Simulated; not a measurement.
Saddle height: PBE against B3LYP (VWN5) for 6 heavier d-metal (4d or 5d) species (kcal/mol; each level at its own relaxed geometries; where no basis is named, def2-TZVP with def2 ECPs; DFT functionals carry a dispersion term only where D3 is named).

| species | quantity | PBE |
|---|---|---|
| HfBr4, singlet | D4h saddle (square planar; mode on Br atoms) above the Td minimum | 49.0 |
| [WHF4]+, singlet | C4v saddle (square pyramidal, H at the apex, trans F/F, F/F; mode on F atoms) above the C2v minimum | 8.0 |
| HfH2Cl2, singlet | Cs saddle (four-coordinate with largest angles of 141° and 141°; mode on H atoms) above the C2v minimum | 43.7 |
| TaF5, singlet | C4v saddle (square pyramidal; mode on F atoms) above the D3h minimum | 1.9 |
| WF6, singlet | D3h saddle (trigonal prismatic; mode on F atoms) above the Oh minimum | 15.2 |
| MoO2Cl2, singlet | Cs saddle (four-coordinate with largest angles of 163° and 163°, trans Cl/O, Cl/O; mode on O atoms) above the C2v minimum | 83.6 |

Problem. Predict the sign and size of the difference between PBE and B3LYP (VWN5) for these rows.

Solution. Over these rows PBE lies above B3LYP (VWN5) in 1 and below it in 5. Mean signed difference -1.54 kcal/mol (median -1.31), mean absolute 1.64 kcal/mol. Range: -3.7 (HfH2Cl2, singlet) to +0.3 ([WHF4]+, singlet); nearest: TaF5, singlet.

| species | quantity | PBE | B3LYP (VWN5) | PBE − B3LYP (VWN5) |
|---|---|---|---|---|
| HfBr4, singlet | D4h saddle (square planar; mode on Br atoms) above the Td minimum | 49.0 | 50.9 | -2.0 |
| [WHF4]+, singlet | C4v saddle (square pyramidal, H at the apex, trans F/F, F/F; mode on F atoms) above the C2v minimum | 8.0 | 7.7 | +0.3 |
| HfH2Cl2, singlet | Cs saddle (four-coordinate with largest angles of 141° and 141°; mode on H atoms) above the C2v minimum | 43.7 | 47.4 | -3.7 |
| TaF5, singlet | C4v saddle (square pyramidal; mode on F atoms) above the D3h minimum | 1.9 | 2.1 | -0.1 |
| WF6, singlet | D3h saddle (trigonal prismatic; mode on F atoms) above the Oh minimum | 15.2 | 15.8 | -0.7 |
| MoO2Cl2, singlet | Cs saddle (four-coordinate with largest angles of 163° and 163°, trans Cl/O, Cl/O; mode on O atoms) above the C2v minimum | 83.6 | 86.8 | -3.1 |

Energies are electronic, between relaxed structures, without zero-point terms. B3LYP (VWN5) is itself an approximate functional, so these are differences between two approximations. How the rows were picked: each rests on the lowest structure that B3LYP (VWN5) found for a species, and only if it has the bonds drawn (isomer and cluster sets apart). 8 such values of this class stand on points that pass the checks (modes over 15 cm⁻¹, clear bonding, no singlet with degenerate open orbitals and, where defined, T1 under 0.022 for singlets or 0.03 for open shells and <S²> within 0.1 of the pure value); species with a large T1 in CCSD(T) are not taken. For 6 of them PBE reaches like points (same bonds, angles within 12°, torsions within 30°, angle sums at three-coordinate atoms within 8°; open shells and d metals also within 0.045 Å and 12 % in the top mode, and no diatomic both longer by over 0.015 Å and stiffer by over 3 % at one level) that pass too; the other 2 are left out, so the spread may be understated. All of them are shown. Differences are taken before rounding.

HfBr4, singlet, [WHF4]+, singlet, HfH2Cl2, singlet, TaF5, singlet, WF6, singlet: Spin–orbit coupling is left out, which matters for heavy atoms.
